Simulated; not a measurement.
Results at the PBE0-D4/def2-TZVP geometry: ideal-gas entropy at 298 K and 1 bar (rigid rotor, harmonic PBE0-D4/def2-TZVP) 338 J/(mol·K); HOMO–LUMO gap (PBE/def2-TZVPP) 7.71 eV; size of the dipole moment (ωB97M-V/def2-TZVPP) 2.29 D.

(1) Which molecule gave them?
A. `C[Si](C)(F)F`
B. `F[Si](F)(Cl)Br`
C. `F[Si](F)(Cl)[GeH3]`
D. `C[Si](C)(O)Cl`

## Answers

(1) A. The others give `C[Si](C)(O)Cl`: 364, 6.88, 1.59; `F[Si](F)(Cl)[GeH3]`: 375, 6.66, 1.82; `F[Si](F)(Cl)Br`: 341, 6.64, 0.73.

Wall-clock times of runs on species here: PBE0-D4/def2-TZVP vibrational analysis (4 runs), 50 s to 2.6 min each. They ran on 4 threads of Arm Neoverse V1 or Arm Neoverse V2. Shared hosts; development build.
